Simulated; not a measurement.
W II, 73 electrons, occupied as [Xe] 4f14 5d4 6s1 (the NIST ground configuration). Calculated with a radial shooting solver on a logarithmic mesh with Libxc functionals: scalar-relativistic Kohn-Sham, LDA (Slater exchange, Perdew-Wang correlation), spin-polarised, spherical densities, finite nucleus; open shells are filled with parallel spins first (spin-orbit coupling, left out, can overturn this in heavy ions); Fermi nuclear charge, rms radius 5.3658 fm.

Unscreened Slater integrals over Kohn-Sham orbitals (hartree). They are taken over the spin-up orbitals.

integral,value
"F0(5d,5d)",0.46509
"F2(5d,5d)",0.23614
"F4(5d,5d)",0.15382
"F0(5d,6s)",0.35714
"G2(5d,6s)",0.10778
"F0(5d,4f)",0.61096
"F2(5d,4f)",0.13225
"F4(5d,4f)",0.060874
"G1(5d,4f)",0.050785
"G3(5d,4f)",0.043480
"G5(5d,4f)",0.033676
"F0(5d,5p)",0.55146
"F2(5d,5p)",0.25713
"G1(5d,5p)",0.29846
"G3(5d,5p)",0.18271
"F0(6s,6s)",0.31153
"F0(6s,4f)",0.40812
"G3(6s,4f)",0.012527
"F0(6s,5p)",0.38577
"G1(6s,5p)",0.030975
"F0(4f,4f)",1.5154
"F2(4f,4f)",0.72998
"F4(4f,4f)",0.46000
"F6(4f,4f)",0.33151
"F0(4f,5p)",0.88027
"F2(4f,5p)",0.28033
"G2(4f,5p)",0.12511
"G4(4f,5p)",0.10041
"F0(5p,5p)",0.71848
"F2(5p,5p)",0.38602

Derived for the open shells (J is the average intra-shell exchange parameter used in DFT+U). 5d: Racah B = F2/49 - 5 F4/441 = 0.003075 hartree, C = 35 F4/441 = 0.01221 hartree, C/B = 3.97, F4/F2 = 0.651, J = (F2 + F4)/14 = 0.02785 hartree.

Cost: the run behind this took 0.53 s on one thread (processor not recorded).
